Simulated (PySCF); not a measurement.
# What settings do to a single point of Dy(CH3)3

The sound run of Dy(CH3)3 (singlet in the valence; each metal's 4f electrons, 9 of them, lie in its core potential, out of spins and levels) uses PySCF 2.14.0, RKS r2SCAN, Dy lcecp-1-SVP with ECP55, C def2-SVP, H def2-SVP; non-relativistic Hamiltonian with scalar-relativistic core potentials where named; density fitting; no spin-orbit coupling, grid (50, 194), threshold 1e-8 Eh and 55 cycles, at the relaxed geometry:

```xyz
13

Dy    0.0000    0.0000    0.0000
C     2.3921   -0.0197    0.0000
H     2.8201    0.5119   -0.8768
H     2.8201    0.5119    0.8768
H     2.8643   -1.0230    0.0000
C    -1.1790    2.0815    0.0000
H    -1.8534    2.1863   -0.8768
H    -1.8534    2.1863    0.8768
H    -0.5462    2.9920    0.0000
C    -1.2131   -2.0617    0.0000
H    -0.9667   -2.6982   -0.8768
H    -0.9667   -2.6982    0.8768
H    -2.3180   -1.9690    0.0000
```

There Dy1 has a Mulliken charge of 1.19 e and the dipole about the centre of mass is 0.00 D. Each run below changes one thing and starts from free metal ions and neutral atoms unless it says otherwise; with 55 cycles, smearing, a level shift and second-order steps follow where DIIS fails, and their cycles count. Energy shifts count from the sound run. On f atoms grids over 110 angular points are at least (60, 302).

| change | outcome | cycles | energy shift (eV) | largest force component (eV/Å) | charge on Dy1 (e) | dipole about the centre of mass (D) |
| --- | --- | --- | --- | --- | --- | --- |
| all coordinates × 1.05 | converged | 8 | 0.60 | 1.54 | 1.21 | 0.00 |
| spin (2S) set to 1, limit 82 cycles | refused | – | – | – | – | – |
| grid (15, 26) | converged | 9 | 0.73 | 4.52 | 1.14 | 0.28 |
| start from a density of up to 30 smeared cycles (not counted) | converged | 6 | 0.0000 | 0.01 | 1.19 | 0.00 |

Question: How does the run with this change end: threshold 1e-05?

Answer: outcome converged, cycles 6, energy shift (eV) 0.0000, largest force component (eV/Å) 0.01, charge on Dy1 (e) 1.19, dipole about the centre of mass (D) 0.00.

Unsound on purpose, so not properties of the compound: grid (15, 26).

Forces carry noise of the integration grid, about 0.01 to 0.03 eV/Å.

No frequency check is given that shows the relaxed geometry to be a minimum. An lcecp potential fixes the number of 4f electrons, so in runs with it no electron can move into or out of that shell.

Timing: 6 of the runs behind this (PySCF; inputs of 13 atoms) took 4.9 s to 2.3 min of wall time each (median 11 s), on 2 threads of Intel Xeon Platinum 8488C (Sapphire Rapids). The hosts were shared, so the times are rough.
